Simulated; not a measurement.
A series at B: from `CCB(CC)CC`, ligands are replaced one by one, each step taking up H–F and setting free `CC`; n counts the steps. PBE0-D4/def2-TZVP geometries. Each molecule was computed in one conformer, which needn't be the lowest.

```csv
n,molecule,"HOMO energy, ωB97M-V/def2-TZVPP (eV)"
0,`CCB(CC)CC`,-10.16
1,`CCB(F)CC`,-10.44
2,`CCB(F)F`,-11.76
3,`FB(F)F`,?
```

Q: By hand: fit a straight line y = ȳ + b (n − n̄) to the 3 given rows and predict n = 3.

A: n̄ = 1.000, ȳ = -10.787; Σ(n − n̄)(y − ȳ) = -1.600, Σ(n − n̄)² = 2.000, so b = -0.800 eV a step. Prediction: -10.787 + (-0.800) × (2.000) = -12.39 eV.

Q: By hand: compare with the computed value, -14.75 eV, and give the steps along the whole series.

A: The line misses by -2.36 eV (computed minus predicted). Steps: -0.28, -1.32, -2.99 eV.

One step carries most of the change, so a line is a poor guide. The highest orbital can change its character along such a series. The miss is 51.4 % of the series' range.

Wall-clock times of runs on species here: PBE0-D4/def2-TZVP vibrational analysis (3 runs), 5.5 s to 3.4 min each. They ran on 4 threads of Arm Neoverse V1 or Intel Xeon 6975P-C. Shared hosts; development build.
